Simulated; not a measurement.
Basis sets compared for mer-MoBr3(THF)3 (C₁₂H₂₄Br₃MoO₃). Charge 0, multiplicity 4. Geometry r2SCAN-D4/def2-SVP. The program on 4 threads of AMD EPYC 7R13 on a shared host and a share (37 GiB) of an NVIDIA H100 80GB HBM3; times are rough, and most runs start from earlier orbitals.

```xyz
43

Br   -1.638   -0.556   -1.982
Br    1.455    1.522    1.578
Br   -0.579    2.999   -1.249
C     0.103   -1.663    1.943
C     0.128   -3.182    1.947
C     1.114   -3.481    0.814
C     0.721   -2.447   -0.231
C     2.905    0.796   -1.340
C     3.642    0.678   -2.659
C     2.591    1.197   -3.641
C     1.315    0.560   -3.123
C    -3.141    0.472    0.815
C    -3.966    1.046    1.949
C    -3.301    2.408    2.149
C    -1.826    2.076    2.022
Mo   -0.131    0.697   -0.292
O     0.257   -1.311    0.544
O     1.526    0.440   -1.672
O    -1.784    0.934    1.096
H    -0.838   -1.215    2.296
H     0.940   -1.215    2.503
H     0.440   -3.592    2.919
H    -0.869   -3.588    1.704
H     2.149   -3.315    1.156
H     1.040   -4.509    0.428
H     1.550   -2.103   -0.869
H    -0.111   -2.774   -0.877
H     3.239    0.115   -0.544
H     2.908    1.825   -0.946
H     4.574    1.263   -2.660
H     3.894   -0.375   -2.876
H     2.518    2.295   -3.573
H     2.790    0.926   -4.689
H     0.410    1.159   -3.281
H     1.149   -0.459   -3.507
H    -3.110   -0.625    0.756
H    -3.442    0.868   -0.168
H    -5.033    1.110    1.688
H    -3.869    0.427    2.858
H    -3.603    3.099    1.344
H    -3.536    2.879    3.115
H    -1.213    2.879    1.592
H    -1.371    1.738    2.966
```

In the def2 sets Mo takes a core potential; there is no spin–orbit coupling. Single mean-field runs in def2-SVP, def2-TZVP are fitted with def2-universal-jkfit.

Binding counts from free atoms (Br doublet, C triplet, Mo septet, O triplet, H doublet) in the same basis, without a counterpoise term.

```csv
level,functions,energy (Eh),HOMO (eV),LUMO (eV),binding per atom (eV),wall time
PBE-D4/def2-SVP,457,-8484.8226,-3.53,-2.04,4.29,7 s
PBE0-D4/def2-SVP,457,-8485.1522,-5.21,-0.98,4.22,7 s
```

Task: Estimate the rows for PBE-D4/def2-TZVP (with forces), PBE0-D4/def2-TZVP.

Result: 
```tsv
level	functions	energy (Eh)	HOMO (eV)	LUMO (eV)	binding per atom (eV)	wall time
PBE-D4/def2-TZVP (with forces)	793	-8486.5378	-3.73	-2.22	4.23	12 s
PBE0-D4/def2-TZVP	793	-8486.8544	-5.35	-1.10	4.16	14 s
```
